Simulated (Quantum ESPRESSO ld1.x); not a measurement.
The mean radii <r> (bohr) of the occupied orbitals of an atom or ion are listed with their occupations. Calculated with ld1.x of Quantum ESPRESSO 7.5: Dirac Kohn-Sham, PW91, spin-unpolarised, spherical densities, point nucleus.

| orbital | occ. | <r> |
|---|---|---|
| 1s1/2 | 2 | 0.01138 |
| 2s1/2 | 2 | 0.04689 |
| 2p1/2 | 2 | 0.03730 |
| 2p3/2 | 4 | 0.04918 |
| 3s1/2 | 2 | 0.1230 |
| 3p1/2 | 2 | 0.1148 |
| 3p3/2 | 4 | 0.1360 |
| 3d3/2 | 4 | 0.1165 |
| 3d5/2 | 6 | 0.1225 |
| 4s1/2 | 2 | 0.2645 |
| 4p1/2 | 2 | 0.2613 |
| 4p3/2 | 4 | 0.3008 |
| 4d3/2 | 4 | 0.2934 |
| 4d5/2 | 6 | 0.3044 |
| 4f5/2 | 6 | 0.2848 |
| 4f7/2 | 8 | 0.2899 |
| 5s1/2 | 2 | 0.5239 |
| 5p1/2 | 2 | 0.5354 |
| 5p3/2 | 4 | 0.6053 |
| 5d3/2 | 4 | 0.6361 |
| 5d5/2 | 6 | 0.6553 |
| 6s1/2 | 1 | 0.9460 |
| 5f5/2 | 1 | 0.7168 |

Name the element and its charge. Open shells, if any, fill j = l - 1/2 first.

Answer. Z = 103, lawrencium, charge +23: Lr23+ in [Xe] 4f14 5d10 5f1 6s1. The 1s radius gives Z: for a bare nucleus <r> = (2 gamma + 1)/(2Z) with gamma = sqrt(1 - (Z/c)^2), 0.01126 bohr for Z = 103, and screening makes it slightly larger (0.01138 here). The occupations add up to 80, and the charge is Z minus that.

The calculation behind this needed 2 s (wall time) on one thread (processor not recorded).
